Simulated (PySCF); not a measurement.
Computed with B3LYP-D3(BJ)/def2-TZVP // B3LYP-D3(BJ)/def2-SVP (PySCF). Isolated molecules, 0 K electronic values unless said otherwise. One relaxed conformer stands for a flexible species; it need not be the lowest. B3LYP has the VWN-RPA correlation part, as in Gaussian. 

Reference species (SMILES): `BC1(B)CCCCC1` (neutral, multiplicity 1).

The HOMO–LUMO gap is 5.12 eV. The LUMO comes out as -2.66 eV.

Changed species: `B[C@H]1CC[C@@H](B)CC1`.

Give the shifts of the HOMO–LUMO gap and LUMO.

the HOMO–LUMO gap increases by 1.22 eV, to 6.34 eV; the LUMO increases by 1.13 eV, to -1.53 eV.
